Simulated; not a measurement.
Relaxations of different proposals for one formula. GeH3(iBu), drawn as CC(C)[CH2][GeH3]. Multiplicity 1 throughout.

Start A:

```xyz
17

Ge     2.1405     0.8514    -0.5280
C      0.8244    -0.1731     0.5306
C     -0.5096    -0.4887    -0.1436
C     -1.2367     0.7937    -0.5344
C     -1.3874    -1.3438     0.7632
H      3.4555     0.8504     0.1903
H      2.4020     0.3044    -1.8953
H      1.7531     2.2870    -0.7012
H      0.6413     0.3992     1.4453
H      1.2985    -1.1070     0.8453
H     -0.3040    -1.0558    -1.0601
H     -1.4324     1.3982     0.3484
H     -2.1877     0.5679    -1.0113
H     -0.6389     1.3781    -1.2267
H     -1.7172    -0.7558     1.6222
H     -0.8333    -2.2089     1.1280
H     -2.2676    -1.6968     0.2270
```
Charge 0, spin multiplicity 1.

Calculation: B3LYP (VWN5)/def2-TZVP, restricted.

|  | start | first stationary point | final structure | point group; torsions Ge1-C2-C3-C4, C2-C3-C4-H12 (°) | ΔE (kcal/mol) |
|---|---|---|---|---|---|
| A | torsions set: Ge1-C2-C3-C4 = -60 deg, C2-C3-C4-H12 = -60 deg | minimum | same bonds | C1; -64, -60 | 0.0 |
| B | torsions set: Ge1-C2-C3-C4 = 90 deg, C2-C3-C4-H12 = 180 deg | minimum | same bonds | Cs; 63, 174 | 0.8 |
| C | torsions set: Ge1-C2-C3-C4 = 90 deg, C2-C3-C4-H12 = 60 deg | minimum | same bonds | Cs; 63, 54 | 0.8 |
| D | flat 2D drawing taken as the geometry | minimum | same bonds | C1; -172, -62 | 0.0 |
| E | reference geometry (rough xTB geometry) | minimum | same bonds | Cs; 63, -66 | 0.8 |
| F | torsions set: Ge1-C2-C3-C4 = 180 deg, C2-C3-C4-H12 = 0 deg | minimum | same bonds | C1; -172, 57 | 0.0 |
| G | torsions set: Ge1-C2-C3-C4 = 90 deg, C2-C3-C4-H12 = 90 deg | minimum | same bonds | Cs; 63, 54 | 0.8 |

ΔE is the electronic energy of the final structure above the lowest one found. Bonds are judged by distance (1.2 times the sum of covalent radii, 1.32 for bridging hydrogen, 1.5 where pieces are held stiffly; atoms across a flat four-ring of two O, N, S or halogen bridges, and doubly bridged s-block atoms, are not joined). An optimiser finds the nearest stationary point, so a lower structure may exist.
D: The run left the plane of its flat start without a push: numerical noise or an electronic solution of lower symmetry broke it.
